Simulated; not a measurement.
Geometry optimisation, DFT PBEsol, scalar-relativistic, plane waves, PAW.

Input file:

```yaml
crystal:
  lattice:
    - [7.67918, 0.0, 0.0]
    - [0.0, 7.67918, 0.0]
    - [0.0, 0.0, 18.79802]
  atoms:
    - { symbol: H, position: [0.409392, 0.0, 0.0531971] }
    - { symbol: H, position: [0.090608, 0.0, 0.0531971] }
    - { symbol: H, position: [0.909392, 0.0, 0.0531971] }
    - { symbol: H, position: [0.590608, 0.0, 0.0531971] }
    - { symbol: H, position: [0.409392, 0.5, 0.0531971] }
    - { symbol: H, position: [0.090608, 0.5, 0.0531971] }
    - { symbol: H, position: [0.909392, 0.5, 0.0531971] }
    - { symbol: H, position: [0.590608, 0.5, 0.0531971] }
    - { symbol: Si, position: [0.25, 0.0, 0.0992392] }
    - { symbol: Si, position: [0.75, 0.0, 0.0992392] }
    - { symbol: Si, position: [0.25, 0.5, 0.0992392] }
    - { symbol: Si, position: [0.75, 0.5, 0.0992392] }
    - { symbol: Si, position: [0.25, 0.25, 0.1714542] }
    - { symbol: Si, position: [0.75, 0.25, 0.1714542] }
    - { symbol: Si, position: [0.25, 0.75, 0.1714542] }
    - { symbol: Si, position: [0.75, 0.75, 0.1714542] }
    - { symbol: Si, position: [0.0, 0.25, 0.2436693] }
    - { symbol: Si, position: [0.5, 0.25, 0.2436693] }
    - { symbol: Si, position: [0.0, 0.75, 0.2436693] }
    - { symbol: Si, position: [0.5, 0.75, 0.2436693] }
    - { symbol: Si, position: [0.0, 0.0, 0.3158843] }
    - { symbol: Si, position: [0.5, 0.0, 0.3158843] }
    - { symbol: Si, position: [0.0, 0.5, 0.3158843] }
    - { symbol: Si, position: [0.5, 0.5, 0.3158843] }
    - { symbol: Si, position: [0.25, 0.0969069, 0.3827797] }
    - { symbol: Si, position: [0.75, 0.0969069, 0.3827797] }
    - { symbol: Si, position: [0.25, 0.4030931, 0.3827797] }
    - { symbol: Si, position: [0.75, 0.4030931, 0.3827797] }
    - { symbol: F, position: [0.75, 0.0192055, 0.4680291] }
    - { symbol: F, position: [0.25, 0.4807945, 0.4680291] }
    - { symbol: F, position: [0.75, 0.4807945, 0.4680291] }
basis:
  ecutwfc: 420.0
kpoints:
  mp_grid: { grid: [1, 1, 1] }
hamiltonian:
  xc: pbesol
  pseudopotentials: { kind: paw, paw: { folder: soft_1 } }
scf:
  occupations: { method: fermi_dirac, width: 0.05 }
  lower_state_search: "off"
relax:
  f_tol: 0.08
  max_steps: 25
  adjacent_minimum: "off"
  constraints: [{ sites: [0, 1, 2, 3, 4, 5, 6, 7, 8, 9, 10, 11] }]
```

Run as:

```bash
$ dft run input.yaml --threads 1 --pin off --max-ram 3072MiB --backend cpu --events-out ev --progress --plain --runs-dir out
```

Question: Where does it end, and by what steps?

Answer: The run converged. The threshold is loose, so the end isn't yet a minimum. Limits of this set-up: coarse k mesh, thin slab, slab without dipole correction, odd electron count without spin, PAW files made for another functional. After 8 steps the energy has fallen by 1.301 eV; Si25 moved furthest, 1.08 Å.

| step | energy less start (eV) | largest force component (eV/Å) | accepted |
| --- | --- | --- | --- |
| 0 | 0.0000 | 2.049 | yes |
| 1 | -0.8115 | 1.622 | yes |
| 2 | -1.0761 | 0.746 | yes |
| 3 | -1.1841 | 0.407 | yes |
| 4 | -1.2445 | 0.266 | yes |
| 5 | -1.2628 | 0.245 | yes |
| 6 | -1.2746 | 0.410 | yes |
| 7 | -1.2914 | 0.145 | yes |
| 8 | -1.3007 | 0.069 | yes |

```xyz
31
Lattice="7.6792 0.0000 0.0000 0.0000 7.6792 0.0000 0.0000 0.0000 18.7980" Properties=species:S:1:pos:R:3
H 3.144 0.000 1.000
H 0.696 0.000 1.000
H 6.983 0.000 1.000
H 4.535 0.000 1.000
H 3.144 3.840 1.000
H 0.696 3.840 1.000
H 6.983 3.840 1.000
H 4.535 3.840 1.000
Si 1.920 0.000 1.865
Si 5.759 0.000 1.865
Si 1.920 3.840 1.865
Si 5.759 3.840 1.865
Si 1.920 1.912 3.171
Si 5.759 1.921 3.107
Si 1.920 5.771 3.219
Si 5.759 5.752 3.185
Si -0.028 1.945 4.374
Si 3.867 1.945 4.374
Si -0.018 5.767 4.529
Si 3.858 5.767 4.529
Si -0.094 0.037 5.776
Si 3.934 0.037 5.776
Si -0.030 3.815 5.777
Si 3.870 3.815 5.777
Si 1.920 0.918 6.129
Si 5.759 0.797 6.980
Si 1.920 3.162 6.799
Si 5.759 3.190 6.942
F 5.759 0.326 8.527
F 1.920 3.303 8.413
F 5.759 3.670 8.488
```

Time of the run: 65 s on 1 thread of Arm Neoverse V2, with other jobs on the host, peak memory 0.74 GiB.
